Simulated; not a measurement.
Reaction (formal exchange of groups at a B–B bond): `BB[SiH3]` + `C=C(O)SC` → `BC(=C)SC` + `OB[SiH3]`

Computed with an electronic-structure code on PBE0-D4/def2-TZVP structures; ΔE is electronic, products minus reactants. CBS: MP2 limit from def2 TZ/QZ plus the TZ coupled-cluster correction, frozen cores. DFT in def2-TZVPP. B3LYP here is the variant with VWN-RPA as its local correlation; programs differ in this. One conformer a species, not always the lowest.

(1) Is it downhill or uphill in electronic energy at CCSD(T)/CBS, and by how much? (Best estimate.)

(2) What do these levels give: PBE0-D4, B3LYP-D4, B2PLYP, PBE, r2SCAN, B3LYP, HF/def2-TZVPP, SCS-MP2/def2-TZVPP, CCSD/def2-TZVPP, HF/def2-QZVPP, SCS-MP2/def2-QZVPP, HF/CBS(def2)? (Estimate.)

Largest T1 diagnostic among the species: 0.015.

Answers

(1) The calculation gave: Downhill: ΔE = -2.21 eV.

(2) The calculation gave: PBE0-D4 -2.04, B3LYP-D4 -2.12, B2PLYP -2.20, PBE -1.97, r2SCAN -2.02, B3LYP -2.11, HF/def2-TZVPP -2.21, SCS-MP2/def2-TZVPP -2.30, CCSD/def2-TZVPP -2.21, HF/def2-QZVPP -2.21, SCS-MP2/def2-QZVPP -2.30, HF/CBS(def2) -2.21 eV.

From PBE to PBE0 (25 % exact exchange), in def2-TZVPP and without D4, ΔE moves by −0.06 eV.

Wall times of runs on species here (8 to 12 atoms): PBE0-D4/def2-TZVPP single point (4 runs), 1.6 to 3.1 s each; CCSD(T)/def2-TZVPP single point (4 runs), 16 s to 2.8 min each. They ran on 2 to 4 threads of various Arm Neoverse and Intel Xeon processors. The hosts were shared, and the program was a development build.
